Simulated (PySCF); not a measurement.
Zn(SiH3)(OSiH3) (H6OSi2Zn), SMILES [Zn]([SiH3])[O][SiH3]. Heavy atoms are numbered as in [Zn:1]([SiH3:2])[O:6][SiH3:7]. Hydrogens are named by the atom that carries them.

Coordinates come from a PBE0-D3(BJ)/def2-SVP optimisation. The structure was generated by enumeration; whether it is a known compound was not checked. The values are those of a single conformer.

All values below come from r2SCAN/def2-TZVP in PySCF.

ESP charges are fitted to the potential on shells at 1.4 to 2.0 van der Waals radii. Atomic charges (e), one atom of each kind:

```
atom        ESP fit    IAO  Mulliken  meta-Löwdin
----------  -------  -----  --------  -----------
Zn1            0.65   1.18      0.35         1.06
Si2 (SiH3)    -0.34  -0.11      0.11          [?]
H on Si2       0.05  -0.09     -0.03        -0.06
O6            -0.52  -1.16     -0.53          [?]
Si7 (SiH3)     0.33   0.88      0.38         0.75
H on Si7      -0.09  -0.18     -0.07          [?]
```

What belongs in the gaps? (An estimate is asked for; the answer gives what the named calculation found.)


- Si2 (SiH3), meta-Löwdin: -0.14
- O6, meta-Löwdin: -1.08
- H on Si7, meta-Löwdin: -0.14
